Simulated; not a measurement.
Exchange energies: the exact (Fock) value of the Kohn-Sham orbitals and density-functional approximations, as 100 (|E| - |E exact|)/|E exact|, negative where the magnitude is too small. Species: Eu+ [Xe] 4f7 6s1; Cd [Kr] 4d10 5s2; Rf4+ [Rn] 5f14; In+ [Kr] 4d10 5s2. Method: non-relativistic Kohn-Sham, exchange-only PBE, spin-polarised, spherical densities, point nucleus; computed with a radial shooting solver on a logarithmic mesh with Libxc functionals. Every spin shell is full or empty, so the densities are truly spherical. Functionals are evaluated on that one density, not self-consistently.

functional            Eu+        Cd      Rf4+       In+
exact (hartree)  -230.153  -148.722  -527.065  -153.496
LDA                 -4.20     -4.89     -3.36     -4.87
B88                 +0.19     +0.07     +0.07     +0.05
RPBE                -0.09     -0.19     -0.22     -0.21
PW86                -0.14     -0.12     -0.46     -0.15
OPTX                +1.68     +1.22     +2.22     +1.23
WC                  -0.59     -0.83     -0.54     -0.84
AM05                -3.94     -4.55     -3.20     -4.53
SOGGA               -1.90     -2.27     -1.60     -2.27
G96                 +0.55     +0.38     +0.49     +0.37
EV93                -0.28     -0.23     -0.55     -0.25
APBE                +0.43     +0.36     +0.21     +0.34
MS2                 -0.50     -0.54     -0.67     -0.56
MVS                 +0.16     +0.09     +0.04     +0.08

Run times: 4 timed runs behind this needed 0.31 to 0.46 s of wall time each, on one thread (processor not recorded).
